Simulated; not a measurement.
No IV, configuration [Rn] 5f12.75 6d0.25 (fractional occupations, a model configuration). Calculated with a radial shooting solver on a logarithmic mesh with Libxc functionals: scalar-relativistic Kohn-Sham, LDA (Slater exchange, Perdew-Wang correlation), spin-polarised, spherical densities, finite nucleus; open shells are filled with parallel spins first (spin-orbit coupling, left out, can overturn this in heavy ions); Fermi nuclear charge, rms radius 5.9 fm (estimated from 0.836 A^(1/3) + 0.57 fm).

Radial electron density D(r) = 4 pi r^2 rho(r):

```
   r/bohr * D(r) (the largest magnitude, 206, reaches the edge; | marks zero)
0.0009163 |        *
 0.001067 |          *
 0.001252 |            *
 0.001457 |               *
 0.001696 |                 *
 0.001991 |                    *
 0.002318 |                       *
  0.00272 |                           *
 0.003166 |                              *
 0.003716 |                                 *
 0.004326 |                                    *
 0.005036 |                                      *
 0.005909 |                                       *
  0.00688 |                                        *
 0.008073 |                                       *
 0.009399 |                                      *
  0.01103 |                                    *
  0.01284 |                                   *
  0.01495 |                                  *
  0.01754 |                                    *
  0.02042 |                                       *
  0.02396 |                                            *
   0.0279 |                                                 *
  0.03274 |                                                     *
  0.03811 |                                                      *
  0.04437 |                                                   *
  0.05207 |                                              *
  0.06062 |                                           *
  0.07113 |                                            *
  0.08281 |                                                *
  0.09718 |                                                     *
   0.1131 |                                                    *
   0.1317 |                                             *
   0.1546 |                                     *
   0.1799 |                                  *
   0.2111 |                                     *
   0.2458 |                                        *
   0.2885 |                                    *
   0.3358 |                           *
   0.3909 |                  *
   0.4588 |              *
   0.5341 |              *
   0.6268 |             *
   0.7296 |           *
   0.8562 |        *
   0.9968 |      *
     1.16 |    *
    1.362 |   *
    1.585 | *
     1.86 |*
    2.166 |*
    2.542 *
    2.959 *
    3.445 *
    4.042 *
    4.706 *
    5.522 *
    6.429 *
```

D(r) has 5 maxima, at r = 0.00682, 0.0363, 0.104, 0.248, 0.556 bohr, and minima at 0.0146, 0.0641, 0.178, 0.505 bohr, inside which lie 1.81, 10.68, 30.26, 63.67 electrons.

Cost: the run behind this needed 0.37 s on one thread (processor not recorded).
